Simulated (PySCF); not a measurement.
Ga(H)(F)2(HOMe) (CH5F2GaO), SMILES CO.[F][GaH][F] (of its parts, which are bonded in the computed structure), neutral, multiplicity 1. The structure is a stationary point at PBE0-D3(BJ)/def2-SVP. The structure was generated by enumeration; whether it is a known compound was not checked.

All values below come from PySCF 2.14.0 with PBE0-D3(BJ)/def2-SVP.

Harmonic wavenumbers (cm⁻¹): 87, 108, 133, 190, 216, 234, 353, 547, 592, 651, 683, 699, 1073, 1110, 1181, 1353, 1465, 1467, 1484, 2077, 3077, 3189, 3206, 3751. Rotational constants (GHz): 4.264, 2.540, 1.991; symmetry number 1.

Problem. Work out the zero-point energy and the ideal-gas rigid-rotor harmonic-oscillator thermochemistry at 298.15 K and 1 atm.

Solution. ZPE = ½ Σ hcν = ½ × 28924 cm⁻¹ = 173.00 kJ/mol. H − E(el) = 195.92 kJ/mol. Entropy in J/(mol K): translation 170.44, rotation 113.39, vibration 81.22, total 365.06. G − E(el) = 87.08 kJ/mol. Cp = 112.09 J/(mol K). Modes under 150 cm⁻¹ make the vibrational entropy uncertain.
